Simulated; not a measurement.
AlFGeH$_{5}$N, SMILES `[NH2][AlH][GeH2][F]`. Charge 0, multiplicity 1.

```xyz
9

N     1.216    0.417    1.422
Al   -0.472    0.179    0.984
Ge   -0.755   -0.378   -1.422
F     0.895   -0.383   -2.048
H     1.971    0.333    0.758
H     1.572    0.650    2.335
H    -1.622    0.322    2.062
H    -1.501    0.639   -2.314
H    -1.304   -1.778   -1.778
```

(1) What are the harmonic wavenumbers in cm⁻¹ at PBE0-D4/def2-TZVP (finite differences of forces, unscaled)? (Estimate.)

(2) Is this a minimum?

(3) Give the ideal-gas thermochemistry at 298.15 K and 1 bar (rigid rotor, harmonic oscillator; point group Cs, symmetry number 1).

(4) Rotational constants (cm⁻¹)?

Answers

(1) The program gave: 53, 69, 183, 294, 317, 423, 460, 538, 542, 656, 661, 728, 766, 835, 875, 1565, 1935, 2111, 2116, 3598, 3693.

(2) Yes, all 21 modes are real.

(3) Zero-point energy 134.1 kJ/mol; H(298) − E = 156.0 kJ/mol; entropy 361.0 J/(mol·K), of which translation 170.3, rotation 114.1, vibration 76.6; G(298) − E = 48.3 kJ/mol. Modes under 100 cm⁻¹ are hindered rotations or soft bends, so the harmonic entropy is rough.

(4) 0.2073, 0.06459, 0.05016.

Wall-clock times of runs on this molecule (9 atoms): PBE0-D4/def2-TZVP relaxation, 28 s; PBE0-D4/def2-TZVP vibrational analysis, 69 s. They ran on 4 threads (processor not recorded). The program was a development build.
